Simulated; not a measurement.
All-electron atom: the radon ion Rn60+ in [Ar] 3d8 (the NIST ground configuration).

Method: scalar-relativistic Kohn-Sham, PBE, spin-polarised, spherical densities, finite nucleus; open shells are filled with parallel spins first (spin-orbit coupling, left out, can overturn this in heavy ions); Fermi nuclear charge, rms radius 5.6915 fm; computed with a radial shooting solver on a logarithmic mesh with Libxc functionals.

Energy parts (eV):
total: -552135.49
kinetic: 643623.67
electron-nucleus: -1269326.67
Hartree: 80983.41
exchange-correlation: -7415.89

Orbitals (lengths in bohr, moments of r in powers of bohr; <r^-3> diverges for s and p1/2; r(90%) holds 90 % of the orbital's charge):
orbital,occ.,eigenvalue (eV),<r^-3>,r(90%),<r^4>,<1/r>
1s up,1,-102457.2,-,0.0277,2.782e-07,109.2
1s down,1,-102457.1,-,0.0277,2.782e-07,109.2
2s up,1,-21769.54,-,0.0982,0.00003870,25.79
2s down,1,-21759.51,-,0.0981,0.00003866,25.80
2p up,3,-19057.05,36110,0.0943,0.00003299,22.25
2p down,3,-19048.71,36140,0.0942,0.00003293,22.26
3s up,1,-7944.869,-,0.232,0.001223,9.849
3s down,1,-7933.005,-,0.232,0.001226,9.839
3p up,3,-7166.730,9202,0.238,0.001340,8.846
3p down,3,-7155.042,9179,0.238,0.001344,8.837
3d up,5,-6478.751,1095,0.220,0.0009618,8.269
3d down,3,-6464.120,1094,0.220,0.0009665,8.263

The highest occupied level is 3d down at -6464.1 eV. The electron density at the nucleus is 4.067e+06 e/bohr^3 (large components only). For comparison, the ionisation energy in NIST's Atomic Spectra Database is 6476 eV (theoretical). In exact Kohn-Sham theory the highest level is minus the ionisation energy, but local and semilocal functionals leave it too shallow, through self-interaction and a potential that decays too fast; potentials with the right tail come closer. Summed over all electrons, <r^2> = 0.4608 bohr^2, which gives a Langevin (diamagnetic) susceptibility term of -0.365 x 10^-6 cm^3/mol.

Time and hardware: the run behind this took 0.12 s of wall time on one thread (processor not recorded).
